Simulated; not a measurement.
Reactions of `BC(=C)CC`.

Isolated molecules relaxed with PBE0-D4/def2-TZVP; ΔE leaves out vibrations. CCSD(T)/CBS adds triple-zeta CCSD(T) − MP2 to the extrapolated MP2 energy (def2 sets, frozen cores). This one scheme is used for every species. DFT in def2-TZVPP. Elements past krypton have def2 core potentials. For As, Br, Ge, I outer-core shells are correlated without core-valence functions, which leaves a few kJ/mol of doubt a bond. Scalar relativity is left out up to krypton. One conformer a species, not always the lowest.

```tsv
reaction	CCSD(T)/CBS(def2) (kcal/mol)
`BC(=C)CC` + `CBF` → `BCBF` + `C=CCC`	1.9
`BC(=C)CC` + `BNB` → `BN(B)CC` + `BC=C`	?
`BC(=C)CC` + `N[SiH2]F` → `BN[SiH2]F` + `C=CCC`	?
`BC(=C)CC` + `C=[CH][AlH2]` → `B[C](=C)[AlH2]` + `C=CCC`	0.8
`BC(=C)CC` + HI → `BC(=C)CI` + CH₄	-3.4
`BC(=C)CC` + `[SiH3]Br` → `CC[SiH2]Br` + `BC=C`	-7.6
`BC(=C)CC` + `C[S][AlH][Cl]` → `[BH2][AlH][S]C` + `C=C(Cl)CC`	63.4
`BC(=C)CC` + `N[AsH]O` → `CN[AsH]O` + `BC(=C)C`	?
`BC(=C)CC` + `[OH][GeH3]` → `BC(=C)[O][GeH3]` + `CC`	6.3
`BC(=C)CC` + `O[SiH](S)Cl` → `BO[SiH](S)Cl` + `C=CCC`	-25.9
```

Problem. Fill in the missing values. (Best estimate.)

Solution. The calculation gave: `BC(=C)CC` + `BNB` → `BN(B)CC` + `BC=C`: +7.8 kcal/mol; `BC(=C)CC` + `N[SiH2]F` → `BN[SiH2]F` + `C=CCC`: -26.2 kcal/mol; `BC(=C)CC` + `N[AsH]O` → `CN[AsH]O` + `BC(=C)C`: +7.8 kcal/mol.

Largest T1 diagnostic: 0.013, for `BC(=C)[O][GeH3]`.

Wall-clock times of runs on species here (2 to 14 atoms): PBE0-D4/def2-TZVPP single point (27 runs), 0.25 to 4.3 s each; PBE0-D4/def2-TZVP vibrational analysis (22 runs), 1.7 s to 3.2 min each. They ran on 2 to 4 threads of various AMD EPYC, Arm Neoverse and Intel Xeon processors (where recorded). Some hosts were shared with other jobs. The program was a development build.
